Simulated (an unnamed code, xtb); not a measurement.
AlH7Sn2: which of two structures lies lower

Structure I is `[AlH2][SnH2][SnH3]`, a singlet and structure II is a singlet given by its coordinates. Both are isolated molecules in the gas phase, relaxed with PBE0-D3(BJ)/def2-SVP; the shapes shown needn't be the lowest conformers.

I (Å):

```yaml
atoms:
  - { symbol: Al, position_ang: [0.0477, -3.4978, -2.0403] }
  - { symbol: Sn, position_ang: [-0.4708, -1.7170, -0.1496] }
  - { symbol: Sn, position_ang: [0.6593, 0.7682, -0.7219] }
  - { symbol: H, position_ang: [1.3764, -4.3714, -1.9730] }
  - { symbol: H, position_ang: [-0.9366, -3.6546, -3.2812] }
  - { symbol: H, position_ang: [-2.1541, -1.4362, 0.0610] }
  - { symbol: H, position_ang: [0.1452, -2.1741, 1.3894] }
  - { symbol: H, position_ang: [0.1108, 1.3482, -2.2420] }
  - { symbol: H, position_ang: [2.3706, 0.6525, -0.7946] }
  - { symbol: H, position_ang: [0.2479, 1.9258, 0.4749] }
```

II (Å):

```yaml
atoms:
  - { symbol: Al, position_ang: [-0.3229, -3.1024, -1.5972] }
  - { symbol: Sn, position_ang: [1.0575, -0.5202, -1.6748] }
  - { symbol: Sn, position_ang: [-0.0764, 0.9069, 0.8787] }
  - { symbol: H, position_ang: [0.3952, -4.2634, -2.4121] }
  - { symbol: H, position_ang: [-1.5271, -3.2854, -0.5775] }
  - { symbol: H, position_ang: [-0.4738, -1.7120, -2.5572] }
  - { symbol: H, position_ang: [0.9818, -2.2424, -0.7672] }
  - { symbol: H, position_ang: [-0.6015, -0.0924, -0.7034] }
  - { symbol: H, position_ang: [1.4921, 0.0037, 0.4194] }
  - { symbol: H, position_ang: [0.4716, 2.1510, -0.2861] }
```

Close contacts (Å): Al1–Sn2 2.93, Sn2–Sn3 3.14, Al1–H4 1.59, Al1–H5 1.59, Al1–H6 1.70, Al1–H7 1.77, Sn2–H6 2.13, Sn2–H7 1.95, Sn2–H8 1.97, Sn2–H9 2.20, Sn3–H8 1.94, Sn3–H9 1.87, Sn3–H10 1.79.

Which of the two would you expect CCSD(T)/def2-SVP + ΔMP2/def2-TZVPP electronic energies to favour?

Too close to call at this level: CCSD(T)/def2-SVP + ΔMP2/def2-TZVPP gives E(II) − E(I) = +1.65 kcal/mol.

The same difference at several levels:

| level | geometry | E(II) − E(I) (kcal/mol) | departure from the last row (kcal/mol) | job, with rough time for the two |
| --- | --- | --- | --- | --- |
| PBE0-D3(BJ)/def2-SVP | PBE0-D3(BJ)/def2-SVP | +3.42 | +1.78 | optimisation, 89 s |
| HF/def2-SVP | PBE0-D3(BJ)/def2-SVP | +18.34 | +16.69 | part of the CCSD(T) run |
| MP2/def2-SVP | PBE0-D3(BJ)/def2-SVP | +11.86 | +10.22 | part of the CCSD(T) run |
| CCSD(T)/def2-SVP | PBE0-D3(BJ)/def2-SVP | +8.51 | +6.86 | single point |
| CCSD(T)/def2-SVP + ΔMP2/def2-TZVPP | PBE0-D3(BJ)/def2-SVP | +1.65 |  | single point, 43 s |

The largest departure from CCSD(T)/def2-SVP + ΔMP2/def2-TZVPP is that of HF/def2-SVP, 16.69 kcal/mol. Levels run at GFN2-xTB geometries aren't shown. The last row adds to CCSD(T) the change of the MP2 difference between the two basis sets, here −6.86 kcal/mol, a large step that makes the value less sure.

With harmonic frequencies from PBE0-D3(BJ)/def2-SVP (ideal gas, rigid rotor, one conformer each, 298.15 K, 1 atm): on the last row, ΔE + ΔZPE = +2.06 kcal/mol. A mode under 50 cm⁻¹ makes harmonic enthalpies and free energies unreliable, so none is given.

The correlated steps freeze 13 core orbitals; the filled d shell of Sn is correlated, in a basis made for valence electrons. Atoms past krypton carry core potentials in the def2 sets and no spin–orbit term is included. Programs: unnamed code; the last row on 2 threads of Arm Neoverse V1 on a shared host.

Timing: 12 timed runs behind this (inputs of 10 atoms), on 2 threads of Arm Neoverse V1. The machines were shared with other jobs. The unnamed code was a development build.
